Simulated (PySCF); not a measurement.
From one molecule to another.

First species: C₈H₁₂N₂.
Atom-mapped SMILES: `[CH2:1]=[CH:2]/[C:3]([CH3:4])=[N:5]\[N:6]=[C:7](/[CH3:8])[CH:9]=[CH2:10]` (hydrogens: H11, H12 on C1; H13 on C2; H14, H15, H16 on C4; H17, H18, H19 on C8; H20 on C9; H21, H22 on C10)

Second species: C4H16OSi3.
SMILES: `CC(C)O[SiH2]C([SiH3])[SiH3]`

Levels: PBE0/pcSseg-1 for dipole moment, HOMO energy, LUMO energy and HOMO–LUMO gap; GFN2-xTB for rotational constant A and rotational constant C. Geometries: GFN2-xTB. All species are isolated and taken at one optimised geometry, non-relativistic unless stated. Electronic properties by PySCF.

The conformers computed, where there is a choice (atom-mapped SMILES and torsion angles):
- `[CH2:1]=[CH:2]/[C:3]([CH3:4])=[N:5]\[N:6]=[C:7](/[CH3:8])[CH:9]=[CH2:10]`: C1–C2–C3–C4 1°, C3–N5–N6–C7 102°, N6–C7–C9–C10 176°
- `[CH3:1][CH:2]([CH3:3])[O:4][SiH2:5][CH:6]([SiH3:7])[SiH3:8]`: C1–C2–O4–Si5 90°, C2–O4–Si5–C6 -178°, O4–Si5–C6–Si7 53°

Values for the first species:

```
Dipole moment         : 1.98 D
HOMO energy           : -6.35 eV
LUMO energy           : -1.23 eV
HOMO–LUMO gap         : 5.12 eV
Rotational constant A : 2.924 GHz
Rotational constant C : 0.586 GHz
```

Task: Estimate the same properties for the second species, and the change in each.

Result: 
```json
{"property": "dipole moment", "first": "1.98 D", "second": "1.50 D", "second less first": "-0.48 D"}
{"property": "HOMO energy", "first": "-6.35 eV", "second": "-8.04 eV", "second less first": "-1.69 eV"}
{"property": "LUMO energy", "first": "-1.23 eV", "second": "0.24 eV", "second less first": "+1.47 eV"}
{"property": "HOMO–LUMO gap", "first": "5.12 eV", "second": "8.28 eV", "second less first": "+3.16 eV"}
{"property": "rotational constant A", "first": "2.924 GHz", "second": "2.034 GHz", "second less first": "-0.890 GHz"}
{"property": "rotational constant C", "first": "0.586 GHz", "second": "0.496 GHz", "second less first": "-0.090 GHz"}
```

On the first: The dipole matches unit charges of opposite sign 0.41 Å apart (1 e·Å = 4.8032 D).

On the second: The dipole matches unit charges of opposite sign 0.31 Å apart (1 e·Å = 4.8032 D).

Of two timed runs behind this (PBE0/pcSseg-1 NMR shielding; inputs of 22 to 24 atoms), the shorter took 31 s of wall time and the longer 47 s, on one thread of AMD EPYC 9R45 or Intel Xeon 6975P-C. The hosts were shared with other jobs, which can slow a run.
